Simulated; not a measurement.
Consider the hydrogenolysis of a B–N bond: `CB(C)N=C=O` + H₂ → `CBC` + `N=C=O`.

Isolated molecules relaxed with PBE0-D4/def2-TZVP; ΔE leaves out vibrations. CCSD(T)/CBS adds triple-zeta CCSD(T) − MP2 to the extrapolated MP2 energy (def2 sets, frozen cores). This one scheme is used for every species. DFT in def2-TZVPP. B3LYP here is the variant with VWN-RPA as its local correlation; programs differ in this. HSE06 is defined as in plane-wave codes. One conformer a species, not always the lowest.

`CB(C)N=C=O`:

Cartesian coordinates in Å:
```
C -0.077 0.765 -1.485
B 0.010 0.068 -0.089
C -0.924 -1.122 0.316
N 0.982 0.545 0.846
C 1.591 0.563 1.874
O 2.224 0.642 2.848
H 0.604 0.228 -2.162
H 0.251 1.806 -1.475
H -1.070 0.695 -1.936
H -1.861 -0.691 0.695
H -1.205 -1.740 -0.540
H -0.523 -1.758 1.108
```

H₂:

```xyz
2

H     0.284    0.242   -0.002
H    -0.284   -0.242    0.002
```

`CBC`:

```xyz
10

C     1.227    0.402    0.491
B     0.148   -0.537   -0.125
C    -1.314   -0.087   -0.419
H     1.867    0.708   -0.352
H     1.901   -0.103    1.189
H     0.841    1.318    0.944
H     0.459   -1.671   -0.386
H    -1.736   -0.526   -1.327
H    -1.474    0.994   -0.420
H    -1.919   -0.497    0.406
```

`N=C=O`:

```xyz
4

N     0.503    0.299   -0.494
C    -0.463   -0.004    0.166
O    -1.461   -0.200    0.724
H     1.421   -0.095   -0.396
```

Problem. Is it downhill or uphill in electronic energy at CCSD(T)/CBS, and by how much? (Best estimate.)

Solution. Computed: Uphill: ΔE = +98.4 kJ/mol.

Problem. What do these levels give: BLYP-D4, B3LYP-D4, HSE06-D4, BHLYP-D4, CAM-B3LYP-D4, ωB97X-V? (An estimate is asked.)

Solution. The calculation gave: BLYP-D4 103.1, B3LYP-D4 101.2, HSE06-D4 98.6, BHLYP-D4 99.0, CAM-B3LYP-D4 98.9, ωB97X-V 95.1 kJ/mol.

Largest T1 diagnostic among the species: 0.018.

The D4 term adds +8.6 kJ/mol with B3LYP and +5.0 kJ/mol with PBE0; it sums over pairs of atoms, weighted by their polarisabilities, and B3LYP, whose exchange is more repulsive, gets the larger term. At CCSD(T), def2-SVP lies +8.0 kJ/mol from the extrapolated value and def2-TZVPP −0.7 kJ/mol. Leaving LDA and LC-ωPBE aside and taking each functional with its dispersion term where it has one, the values spread over 8.1 kJ/mol, from ωB97X-V to BLYP-D4. LDA lies +11.2 kJ/mol from PBE without D4.

Wall-clock times of runs on species here (2 to 12 atoms): BLYP-D4/def2-TZVPP single point (4 runs), 0.1 to 2.1 s each on 2 to 4 threads; PBE0-D4/def2-TZVPP single point (4 runs), 0.05 to 3 s each on 2 to 4 threads; CAM-B3LYP-D4/def2-TZVPP single point (4 runs), 0.1 to 3.5 s each on 2 to 4 threads; HSE06-D4/def2-TZVPP single point, 4.8 s on 2 threads; CCSD(T)/def2-TZVPP single point (4 runs), 0.1 s to 3.3 min each on 2 to 4 threads; PBE0-D4/def2-TZVP vibrational analysis (4 runs), 0.15 s to 2.4 min each on 2 to 4 threads. The processor was Arm Neoverse V2 (where recorded). Some hosts were shared with other jobs. The program was a development build.
